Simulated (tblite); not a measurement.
Problem. Give a GFN2-xTB geometry of InChI=1S/C5H10FNSi2/c1-2-9(7-8)5(6)3-4-5/h1,7,9H,3-4H2,8H3/t9-/m1/s1.

Solution. 
```
atom  x, y, z in Å
C1     0.5556    2.9704   -0.9686
C2     0.4175    1.7849   -0.8195
Si3    0.2239   -0.0412   -0.5470
N4     1.5255   -0.7366    0.3410
Si5    3.1942   -0.7971   -0.1266
C6    -1.3358   -0.3042    0.4979
F7    -1.0870   -0.3971    1.8580
C8    -2.4929   -1.1281    0.0234
C9    -2.6307    0.3575    0.1455
H10    0.6717    4.0077   -1.1059
H11    0.0750   -0.7021   -1.8469
H12    1.3337   -0.9213    1.3128
H13    3.2331   -1.4017   -1.4575
H14    3.8583   -1.6210    0.8821
H15    3.7708    0.5490   -0.1803
H16   -3.0010   -1.7393    0.7543
H17   -2.4316   -1.5702   -0.9589
H18   -3.2339    0.7414    0.9543
H19   -2.6559    0.9582   -0.7504
```

Any rigid rotation of these coordinates is as good. Atoms count from 1 in this order. N4 (nitrogen bridging silicon atoms) is almost planar (angles 127.0°, 115.9° and 115.3°, sum 358.2°, 0.11 Å off the plane of its three neighbours). Si3 (SiH silicon) is distorted tetrahedral (angles from 106.4° to 113.2°). All internal angles of the 3-membered ring C6–C8–C9 are 60.0°. Si5 (SiH3 silicon) is distorted tetrahedral (angles from 105.7° to 112.5°).

Bonds between heavy atoms (Å): C1≡C2 1.203, C2–Si3 1.856, Si3–N4 1.722, N4–Si5 1.734, Si3–C6 1.896, C6–F7 1.386, C6–C8 1.498, C8–C9 1.497, C6–C9 1.496.

The geometry is computed with GFN2-xTB (gas phase).

Point group: C1 (no symmetry element, even within 0.4 Å). Its lowest GFN2-xTB frequency is 11 cm⁻¹, too small to tell a flat minimum from a shallow saddle. The numbers are those of one conformer (C2–Si3–N4–Si5 -62°, C2–Si3–C6–F7 -95°). 3 starts were optimised and ended at 0.00, 1.36 and 1.59 kcal/mol (GFN2-xTB); the lowest of these is shown.

Wall times with 19 atoms in the input: GFN2-xTB harmonic vibrations run, 1.6 s; GFN2-xTB geometry optimisation, 3 s. They ran on one thread of Arm Neoverse N1. This isn't a like-for-like benchmark. The hosts were shared with other jobs.
